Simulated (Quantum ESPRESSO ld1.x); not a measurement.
Values are calculated unless marked as measured or tabulated.
All-electron atom: the fermium ion Fm3+ in [Rn] 5f11 (the NIST ground configuration).

Level of theory: Dirac Kohn-Sham, PBEsol, spin-unpolarised, spherical densities, point nucleus; open shells are shared between the two j in proportion to 2j + 1 (ld1.x of Quantum ESPRESSO 7.5).

Energy parts (hartree):
part                     energy
total                 -34913.30
kinetic                45279.56
electron-nucleus      -92392.78
Hartree                12752.32
exchange-correlation    -552.39

Orbitals (lengths in bohr, moments of r in powers of bohr; <r^-3> diverges for s and p1/2; r(max) is where P^2 peaks):
orbital     occ.  eigenvalue (hartree)      <r^2>  <r^-3>  r(max)
1s1/2          2              -5238.74  0.0002040       -  0.0069
2s1/2          2              -1011.64   0.002965       -   0.042
2p1/2          2              -977.487   0.002004       -   0.030
2p3/2          4              -762.381   0.003161   48030   0.040
3s1/2          2              -262.709    0.01929       -   0.120
3p1/2          2              -247.301    0.01718       -   0.111
3p3/2          4              -196.653    0.02322   12360   0.130
3d3/2          4              -173.313    0.01723    2220   0.100
3d5/2          6              -163.599    0.01880    1619   0.105
4s1/2          2              -70.8260    0.08796       -   0.268
4p1/2          2              -63.7430    0.08689       -   0.264
4p3/2          4              -49.9893     0.1126    3416   0.300
4d3/2          4              -39.0605     0.1096   586.4   0.286
4d5/2          6              -36.6240     0.1174   414.7   0.297
4f5/2          6              -22.2177     0.1062   107.6   0.247
4f7/2          8              -21.5409     0.1098   99.48   0.251
5s1/2          2              -17.1165     0.3591       -   0.542
5p1/2          2              -14.2042     0.3831       -   0.555
5p3/2          4              -10.6315     0.4973   881.8   0.630
5d3/2          4              -6.43258     0.6002   129.9   0.667
5d5/2          6              -5.90441     0.6470   90.04   0.689
5f5/2    4.71429              -1.31228      1.327   12.83   0.815
5f7/2    6.28571              -1.23561      1.413   11.49   0.828
6s1/2          2              -3.27504      1.716       -    1.14
6p1/2          2              -2.39741      2.111       -    1.22
6p3/2          4              -1.81837      2.940   134.0    1.44

The highest occupied level is 5f7/2 at -33.623 eV. Summed over all electrons, <r^2> = 48.14 bohr^2, which gives a Langevin (diamagnetic) susceptibility term of -38.1 x 10^-6 cm^3/mol. The density falls to 0.001 e/bohr^3 at r = 3.32 bohr.

Cost: the calculation behind this took 1.1 s on one thread (processor not recorded).
